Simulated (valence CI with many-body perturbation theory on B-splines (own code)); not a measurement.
Energy levels of Cm LVI

Computed by configuration interaction combined with many-body perturbation theory (CI+MBPT): five valence electrons over a frozen Dirac-Fock core [Kr], a basis of 7 s, 7 p, 8 d, 6 f, 4 g, 1 h functions for each j, with the one-electron correlation potential Σ1 (screened to all orders), the two-electron term Σ2, the three-electron term Σ3, Breit, model QED; selected single and double excitations, second order for the rest (own B-spline code, finite nucleus).

No measured spectrum was set against this ion. As an estimate, large intervals hold to a few tenths of a per cent, small ones and those within an open d or f shell to about a per cent. The list stops below the first excitations out of the core. Only levels of the ground parity were solved; by the run's estimate the other parity begins above the list, which can be wrong where configurations are misplaced.

Levels 1 to 27 of 27, with energies above the lowest level, (4d3/2^4 4d5/2) J=5/2. "Leading %" is the weight of the configuration and term that name the level; weights of strongly mixed levels are sums over their largest components and can fall short. In the jj column 3d3/2^4 stands for four electrons in 3d with j = 3/2. Lifetimes count E1, E2, E3, M1 and M2 decay at the calculated energies, and are blank where another channel may lead or the interval is too uncertain; long ones can be off by a factor of two.

```csv
No.,Configuration,Term,J,E (cm⁻¹),Leading %,Lifetime,g,Leading jj
1,4d5,2D,5/2,0,27,,1.234,4d3/2^4 4d5/2 (99 %)
2,4d5,6S,5/2,514670,30,247 ns,1.323,4d3/2^3 4d5/2^2 (98 %)
3,4d5,4G,7/2,566080,29,554 ns,1.170,4d3/2^3 4d5/2^2 (100 %)
4,4d5,4D,3/2,574230,37,268 ns,1.119,4d3/2^3 4d5/2^2 (99 %)
5,4d5,2H,11/2,576710,47,,1.092,4d3/2^3 4d5/2^2 (99 %)
6,4d5,2G,9/2,599560,36,418 μs,1.129,4d3/2^3 4d5/2^2 (99 %)
7,4d5,2D,5/2,616980,40,18.6 μs,1.121,4d3/2^3 4d5/2^2 (98 %)
8,4d5,2F,7/2,634740,40,13.0 μs,1.058,4d3/2^3 4d5/2^2 (99 %)
9,4d5,2S,1/2,637380,36,94.6 μs,1.715,4d3/2^3 4d5/2^2 (97 %)
10,4d5,2D,3/2,719480,66,4.15 μs,0.808,4d3/2^3 4d5/2^2 (97 %)
11,4d5,6S,5/2,1074300,39,132 ns,1.342,4d3/2^2 4d5/2^3 (98 %)
12,4d5,4D,7/2,1116500,52,226 ns,1.210,4d3/2^2 4d5/2^3 (100 %)
13,4d5,4G,11/2,1122500,51,338 ns,1.095,4d3/2^2 4d5/2^3 (100 %)
14,4d5,4G,9/2,1129300,65,338 ns,1.143,4d3/2^2 4d5/2^3 (99 %)
15,4d5,4D,1/2,1148100,79,180 ns,0.413,4d3/2^2 4d5/2^3 (99 %)
16,4d5,2I,13/2,1149400,100,1.72 μs,1.069,4d3/2^2 4d5/2^3 (100 %)
17,4d5,4P,3/2,1157200,54,142 ns,1.158,4d3/2^2 4d5/2^3 (99 %)
18,4d5,2F,5/2,1160600,42,247 ns,1.020,4d3/2^2 4d5/2^3 (99 %)
19,4d5,2H,9/2,1188200,52,226 ns,1.103,4d3/2^2 4d5/2^3 (100 %)
20,4d5,2G,7/2,1197600,61,699 ns,0.983,4d3/2^2 4d5/2^3 (100 %)
21,4d5,2D,3/2,1204200,81,535 ns,0.866,4d3/2^2 4d5/2^3 (97 %)
22,4d5,4F,5/2,1204200,66,205 ns,1.053,4d3/2^2 4d5/2^3 (99 %)
23,4d5,4P,1/2,1233200,50,297 ns,1.738,4d3/2^2 4d5/2^3 (96 %)
24,4d5,2G,7/2,1237200,49,429 ns,1.028,4d3/2^2 4d5/2^3 (99 %)
25,4d5,2G,9/2,1275700,81,793 ns,1.103,4d3/2^2 4d5/2^3 (99 %)
26,4d5,2P,3/2,1337600,74,762 ns,1.179,4d3/2^2 4d5/2^3 (99 %)
27,4d5,2D,5/2,1360300,82,496 ns,1.176,4d3/2^2 4d5/2^3 (98 %)
```

The ionisation energy to 4d4 3P_0 of the next ion comes out as 3361.6 eV (NIST: 3360 ± 5 eV (theoretical)). All 27 levels together are meant to be complete up to 1593100 cm⁻¹.

Timing: the run behind this took 5.8 min of wall time on one thread of Intel Xeon Platinum 8259CL (Skylake/Cascade Lake). The host was shared with other jobs.
